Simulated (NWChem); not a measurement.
System: InH₂OF₃; SMILES of its parts O.[F][In]([F])[F]

Input file for NWChem:

```
start job
memory heap 200 mb stack 900 mb global 1100 mb
geometry units angstroms noautosym
  In    -0.165443    -0.180247     0.036227
  F     -0.971238     0.498142     1.678797
  F      0.736854    -1.897735    -0.037280
  F     -0.743557     0.702694    -1.638013
  O      1.227052     1.620610    -0.226553
  H      0.724724     1.889196    -1.075375
  H      1.106668     2.340797     0.475375
end
basis spherical
  * library def2-svp
end
ecp
  In library def2-ecp
end
dft
  xc pbe0
  grid fine
  iterations 150
end
driver
  maxiter 120
  tight
end
task dft optimize
dft
  grid fine
  convergence energy 1d-8 density 1d-7
end
task dft freq numerical
```

Excerpt of the output:

```
             Northwest Computational Chemistry Package (NWChem) 7.3.0
             --------------------------------------------------------

                             Geometry "geometry" -> ""
                             -------------------------

 Output coordinates in angstroms (scale by  1.889725989 to convert to a.u.)

  No.       Tag          Charge          X              Y              Z
 ---- ---------------- ---------- -------------- -------------- --------------
    1 In                  49.0000    -0.10427593    -0.20455722     0.04327078
    2 F                    9.0000    -0.91007093     0.47383178     1.68584078
    3 F                    9.0000     0.79802107    -1.92204522    -0.03023622
    4 F                    9.0000    -0.68238993     0.67838378    -1.63096922
    5 O                    8.0000     1.28821907     1.59629978    -0.21950922
    6 H                    1.0000     0.78589107     1.86488578    -1.06833122
    7 H                    1.0000     1.16783507     2.31648678     0.48241878

 Effective nuclear repulsion energy (a.u.)     561.1155310272

                                Z-matrix (autoz)
                                --------

 Units are Angstrom for bonds and degrees for angles

[...]

      ----------------------
      Optimization converged
      ----------------------

  Step       Energy      Delta E   Gmax     Grms     Xrms     Xmax
  ---- ---------------- -------- -------- -------- -------- --------
@   19    -565.51680659 -2.5D-09  0.00000  0.00000  0.00002  0.00005
                                     ok       ok       ok       ok

                                Z-matrix (autoz)
                                --------

 Units are Angstrom for bonds and degrees for angles

[...]

 Rotational Constants
 --------------------
 A=   0.098024 cm-1  (  0.141031 K)
 B=   0.083897 cm-1  (  0.120707 K)
 C=   0.068817 cm-1  (  0.099009 K)

 Temperature                      =   298.15K
 frequency scaling parameter      =   1.0000

 Zero-Point correction to Energy  =   19.305 kcal/mol  (  0.030764 au)
 Thermal correction to Energy     =   24.278 kcal/mol  (  0.038689 au)
 Thermal correction to Enthalpy   =   24.870 kcal/mol  (  0.039633 au)

 Total Entropy                    =   90.355 cal/mol-K
   - Translational                =   41.611 cal/mol-K (mol. weight = 189.9099)
   - Rotational                   =   27.434 cal/mol-K (symmetry #  =        1)
   - Vibrational                  =   21.310 cal/mol-K

 Cv (constant volume heat capacity) =   23.868 cal/mol-K
   - Translational                  =    2.979 cal/mol-K
   - Rotational                     =    2.979 cal/mol-K
   - Vibrational                    =   17.909 cal/mol-K

[normal modes left out]

 ----------------------------------------------------------------------------
 Normal Eigenvalue ||           Projected Infra Red Intensities
  Mode   [cm**-1]  || [atomic units] [(debye/angs)**2] [(KM/mol)] [arbitrary]
 ------ ---------- || -------------- ----------------- ---------- -----------
    1       -0.000 ||    0.000037           0.001         0.036       0.007
    2       -0.000 ||    0.002261           0.052         2.204       0.413
    3       -0.000 ||    0.000779           0.018         0.759       0.142
    4        0.000 ||    0.000685           0.016         0.668       0.125
    5        0.000 ||    0.000093           0.002         0.091       0.017
    6        0.000 ||    0.001689           0.039         1.647       0.309
    7       62.492 ||    0.002279           0.053         2.221       0.417
    8       92.819 ||    0.002994           0.069         2.919       0.547
    9      117.318 ||    0.031696           0.731        30.899       5.796
   10      118.712 ||    0.024716           0.570        24.095       4.519
   11      172.581 ||    0.108120           2.494       105.400      19.770
   12      324.190 ||    0.059275           1.368        57.784      10.838
   13      331.429 ||    0.037518           0.866        36.574       6.860
   14      551.213 ||    0.209061           4.823       203.803      38.227
   15      581.560 ||    0.014036           0.324        13.683       2.566
   16      613.175 ||    0.072082           1.663        70.269      13.180
   17      646.008 ||    0.079497           1.834        77.498      14.536
   18      712.292 ||    0.121627           2.806       118.568      22.240
   19     1603.451 ||    0.087902           2.028        85.691      16.073
   20     3704.053 ||    0.119982           2.768       116.965      21.939
   21     3878.960 ||    0.172146           3.972       167.817      31.477
 ----------------------------------------------------------------------------
```

Level: PBE0/def2-SVP with def2 effective core potentials on In. def2 effective core potentials on In; no spin-orbit coupling.
